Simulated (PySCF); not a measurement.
B(F)3(HOMe) (CH4BF3O), SMILES CO.FB(F)F (of its parts, which are bonded in the computed structure), neutral, multiplicity 1.

The structure is a stationary point at r2SCAN-D4/def2-SVP. The structure was generated by enumeration; whether it is a known compound was not checked.

All values below come from TDA-PBE/def2-SVPD in PySCF 2.14.0.

Vertical excitations. 

| state | energy (eV) | λ (nm) | f | main pairs |
|---|---|---|---|---|
| S1 | 7.48 | 166 | 0.000 | HOMO→LUMO 83 %, HOMO−1→LUMO 17 % |
| S2 | 7.62 | 163 | 0.004 | HOMO−1→LUMO 83 %, HOMO→LUMO 16 % |
| S3 | 8.14 | 152 | 0.003 | HOMO−2→LUMO 99 % |
| S4 | 8.24 | 150 | 0.002 | HOMO−3→LUMO 100 % |
| S5 | 8.64 | 144 | 0.001 | HOMO→LUMO+1 78 %, HOMO−1→LUMO+1 15 % |
| S6 | 8.66 | 143 | 0.013 | HOMO−4→LUMO 67 %, HOMO−5→LUMO 26 % |
| S7 | 8.72 | 142 | 0.013 | HOMO−5→LUMO 43 %, HOMO−6→LUMO 42 %, HOMO−4→LUMO 14 % |
| S8 | 8.73 | 142 | 0.024 | HOMO−6→LUMO 57 %, HOMO−5→LUMO 25 %, HOMO−4→LUMO 15 % |
| S9 | 8.77 | 141 | 0.016 | HOMO−1→LUMO+1 82 %, HOMO→LUMO+1 15 % |
| S10 | 9.30 | 133 | 0.021 | HOMO−2→LUMO+1 96 % |
| T1 | 7.31 | 170 | 0 | HOMO→LUMO 66 %, HOMO−1→LUMO 33 % |
| T2 | 7.48 | 166 | 0 | HOMO−1→LUMO 67 %, HOMO→LUMO 33 % |
| T3 | 8.05 | 154 | 0 | HOMO−2→LUMO 98 % |
| T4 | 8.18 | 152 | 0 | HOMO−3→LUMO 100 % |
Triplets are in the Tamm–Dancoff approximation.
